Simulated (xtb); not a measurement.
CH7FOSi3, SMILES [SiH2]1C[SiH2][Si]1(F)O. All values are semi-empirical tight-binding results from xtb (GFN2-xTB unless named), good for trends rather than for accurate numbers. Geometry: GFN2-xTB. The structure was generated by enumeration, and PubChem lists no compound with its InChIKey, so it may never have been made. Other conformers were not sampled.

Optimised geometry:

```xyz
13

O      1.9609     1.2176     0.0000
Si     0.8604     0.0154     0.0000
F      1.8202    -1.3112     0.0000
Si    -0.8827     0.0237    -1.5404
C     -2.0597     0.0057     0.0000
Si    -0.8827     0.0237     1.5404
H      2.8968     1.0315     0.0000
H     -1.1214    -1.1377    -2.4097
H     -1.1229     1.2015    -2.3859
H     -2.7400     0.8564     0.0000
H     -2.7089    -0.8692     0.0000
H     -1.1229     1.2015     2.3859
H     -1.1214    -1.1377     2.4097
```

A frequency run showed that this geometry is not a minimum.

Computed properties:
```json
{
  "point_group_as_xtb_finds_it": "Cs",
  "orbital_gap": "3.39 eV",
  "dipole_moment": "0.92 D",
  "static polarisability (D4 model)": "99.4 bohr³",
  "solvation energy, GFN2-xTB/ALPB(water)": "-3.3 kcal/mol",
  "solvation energy, GFN2-xTB/ALPB(hexane)": "-2.2 kcal/mol"
}
```

Computed atomic charges and the Wiberg bond orders between heavy atoms:
charges (e) O1 -0.50, Si2 0.47, F3 -0.32, Si4 0.38, C5 -0.29, Si6 0.38, H7 0.31, H8 -0.11, H9 -0.11, H10 0.01, H11 0.01, H12 -0.11, H13 -0.11. Bond orders O1–Si2 1.17, Si2–F3 1.04, Si2–Si4 0.79, Si4–C5 0.92, Si2–Si6 0.79, C5–Si6 0.92.
